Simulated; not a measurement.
Reactions of CH3BOSe (`[SeH]C1BO1`).

Computed with an electronic-structure code on PBE0-D4/def2-TZVP structures; ΔE is electronic, products minus reactants. CCSD(T)/CBS adds triple-zeta CCSD(T) − MP2 to the extrapolated MP2 energy (def2 sets, frozen cores). This one scheme is used for every species. Double bonds are as drawn, so ΔE can hold a change between cis and trans. Functionals use def2-TZVPP. For Br, Ge, Se outer-core shells are correlated without core-valence functions, which leaves a few kJ/mol of doubt a bond. Scalar relativity is left out up to krypton. Each species was taken in one conformer, which may not be the lowest.

```json
{"reaction": "`[SeH]C1BO1` + `F[SiH2]F` → `F[SiH](F)[SeH]` + `B1CO1`", "CCSD(T)/CBS(def2) (kJ/mol)": "-99"}
{"reaction": "`[SeH]C1BO1` + `CC([SiH3])=S` → `CC(=S)[SeH]` + `[SiH3]C1BO1`", "CCSD(T)/CBS(def2) (kJ/mol)": "-25"}
{"reaction": "`[SeH]C1BO1` + `C[B](F)[GeH3]` → `C[B]([GeH3])[SeH]` + `FC1BO1`", "CCSD(T)/CBS(def2) (kJ/mol)": "73"}
{"reaction": "`[SeH]C1BO1` + `C[SiH2]N` → `N[SiH2]C[SeH]` + `B1CO1`", "CCSD(T)/CBS(def2) (kJ/mol)": "4"}
{"reaction": "`[SeH]C1BO1` + `C[SiH2]C(=O)O` → `O=C(O)[SiH2][SeH]` + `CC1BO1`", "CCSD(T)/CBS(def2) (kJ/mol)": "?"}
{"reaction": "`[SeH]C1BO1` + `CC(=O)[SiH3]` → `CC(=O)[SeH]` + `[SiH3]C1BO1`", "CCSD(T)/CBS(def2) (kJ/mol)": "-51"}
{"reaction": "`[SeH]C1BO1` + `OPO` → `OP(O)[SeH]` + `B1CO1`", "CCSD(T)/CBS(def2) (kJ/mol)": "-65"}
{"reaction": "`[SeH]C1BO1` + `C/C(O)=C/Br` → `C/C(O)=C\\[SeH]` + `BrC1BO1`", "CCSD(T)/CBS(def2) (kJ/mol)": "21"}
{"reaction": "`[SeH]C1BO1` + `[SiH3][SiH3]` → `[SiH3][SiH2][SeH]` + `B1CO1`", "CCSD(T)/CBS(def2) (kJ/mol)": "?"}
{"reaction": "`[SeH]C1BO1` + PH₃ → `P[SeH]` + `B1CO1`", "CCSD(T)/CBS(def2) (kJ/mol)": "?"}
```

Problem. Fill in the missing values. (Best estimate.)

Solution. Computed: `[SeH]C1BO1` + `C[SiH2]C(=O)O` → `O=C(O)[SiH2][SeH]` + `CC1BO1`: -64.5 kJ/mol; `[SeH]C1BO1` + `[SiH3][SiH3]` → `[SiH3][SiH2][SeH]` + `B1CO1`: -100.1 kJ/mol; `[SeH]C1BO1` + PH₃ → `P[SeH]` + `B1CO1`: -52.8 kJ/mol.

Largest T1 diagnostic: 0.016, for `B1CO1`.

Wall times of runs on species here (4 to 11 atoms): PBE0-D4/def2-TZVPP single point (26 runs), 0.6 to 7 s each; PBE0-D4/def2-TZVP relaxation (26 runs), 2.5 s to 2.8 min each; CCSD(T)/def2-TZVPP single point (26 runs), 1 s to 5.5 min each; PBE0-D4/def2-TZVP vibrational analysis (21 runs), 4.1 s to 3.8 min each. They ran on 2 to 4 threads of various AMD EPYC, Arm Neoverse and Intel Xeon processors (where recorded). Some hosts were shared, and the program was a development build.
